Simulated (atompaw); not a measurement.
Logarithmic derivatives: Dy (Z = 66), PAW (atompaw)

* Element: Dy (Z = 66)
* Generator: atompaw 4.2.0.5
* Type: PAW
* Functional: PBEsol
* Relativity: scalar-relativistic
* Frozen core: [Kr] 4d10
* Valence charge: 20
* Reference configuration: 4f10 5s2 5p6 5d0 6s2 6p0
* Partial waves: 5s (bound): rc 2.35 bohr; 6s (bound): rc 2.90 bohr; 5p (bound): rc 2.00 bohr; 6p (bound, empty): rc 2.90 bohr; 5d (bound, empty): rc 2.80 bohr; 5d channel at 0.2 Ry: rc 2.90 bohr; 4f (bound): rc 0.60 bohr; 4f channel at 4.45 Ry: rc 0.60 bohr
* Local potential: troulliermartins scheme with l = 4 at 1 Ry, radius 2.50 bohr
* Core correction: smooth core density matched at 2.45 bohr
* Augmentation charge: besselshape compensation charge, radius 2.40 bohr; PAW radius 2.90 bohr; waves and projectors: custom rrkj gramschmidtortho

The phase is arctan(r·u′/u) with u = r·R(r), unwrapped; energies in Ry, scanned from -6 to 5 Ry. A pole is an energy at which the radial function vanishes at the test radius. The pseudo phase is shifted by a multiple of π to meet the all-electron one at the reference energy, and phase errors are pseudo minus all-electron; the curves can meet again beyond the range given. Levels narrower than the energy grid can be missing from the lists of poles.

Q: For each channel, where are the poles, and over which energies does the pseudopotential scatter like the atom?

A:

```json
{"channel": "s", "radius (bohr)": "2.90", "reference energy (Ry)": "-0.28", "poles, all-electron": "-3.56, 2.46", "poles, pseudo": "-3.56, 1.85", "unbroken range about the reference energy with phases within 0.05 rad": "below 1.4", "phase error 1 Ry above the reference energy (rad)": "-0.034"}
{"channel": "p", "radius (bohr)": "2.90", "reference energy (Ry)": "-0.08", "poles, all-electron": "-1.72, 3.83", "poles, pseudo": "-1.72, 4.39", "unbroken range about the reference energy with phases within 0.05 rad": "below 4.8", "phase error 1 Ry above the reference energy (rad)": "+0.028"}
{"channel": "d", "radius (bohr)": "2.90", "reference energy (Ry)": "-0.09", "poles, all-electron": "0.74", "poles, pseudo": "0.74, 3.16", "unbroken range about the reference energy with phases within 0.05 rad": "below 1.7", "phase error 1 Ry above the reference energy (rad)": "-0.002"}
{"channel": "f", "radius (bohr)": "2.90", "reference energy (Ry)": "-0.23", "poles, all-electron": "-0.20, 3.59", "poles, pseudo": "-0.20, 3.59", "unbroken range about the reference energy with phases within 0.05 rad": "the whole range", "phase error 1 Ry above the reference energy (rad)": "-0.001"}
```

Phases in the p channel:

| E (Ry) | all-electron | pseudo |
| --- | --- | --- |
| -6.00 | 1.421 | 1.422 |
| -5.76 | 1.417 | 1.418 |
| -5.52 | 1.413 | 1.414 |
| -5.28 | 1.409 | 1.410 |
| -5.04 | 1.404 | 1.405 |
| -4.80 | 1.399 | 1.400 |
| -4.56 | 1.393 | 1.395 |
| -4.32 | 1.387 | 1.388 |
| -4.08 | 1.380 | 1.381 |
| -3.84 | 1.371 | 1.372 |
| -3.60 | 1.361 | 1.362 |
| -3.36 | 1.349 | 1.350 |
| -3.12 | 1.333 | 1.335 |
| -2.88 | 1.312 | 1.314 |
| -2.64 | 1.280 | 1.282 |
| -2.40 | 1.220 | 1.221 |
| -2.16 | 1.032 | 1.034 |
| -1.92 | -0.950 | -0.950 |
| -1.68 | -1.603 | -1.603 |
| -1.44 | -1.710 | -1.710 |
| -1.20 | -1.764 | -1.764 |
| -0.96 | -1.805 | -1.805 |
| -0.72 | -1.845 | -1.845 |
| -0.48 | -1.889 | -1.888 |
| -0.24 | -1.942 | -1.942 |
| 0.00 | -2.013 | -2.013 |
| 0.24 | -2.117 | -2.116 |
| 0.48 | -2.281 | -2.279 |
| 0.72 | -2.568 | -2.557 |
| 0.96 | -3.058 | -3.026 |
| 1.20 | -3.637 | -3.589 |
| 1.44 | -4.037 | -3.994 |
| 1.68 | -4.262 | -4.226 |
| 1.92 | -4.395 | -4.364 |
| 2.16 | -4.481 | -4.452 |
| 2.40 | -4.541 | -4.514 |
| 2.64 | -4.586 | -4.559 |
| 2.88 | -4.621 | -4.594 |
| 3.12 | -4.649 | -4.622 |
| 3.36 | -4.673 | -4.644 |
| 3.60 | -4.694 | -4.664 |
| 3.84 | -4.713 | -4.681 |
| 4.08 | -4.731 | -4.695 |
| 4.32 | -4.748 | -4.709 |
| 4.56 | -4.764 | -4.721 |
| 4.80 | -4.781 | -4.732 |

The atompaw run behind this took 1.8 min of wall time on one thread (processor not recorded).
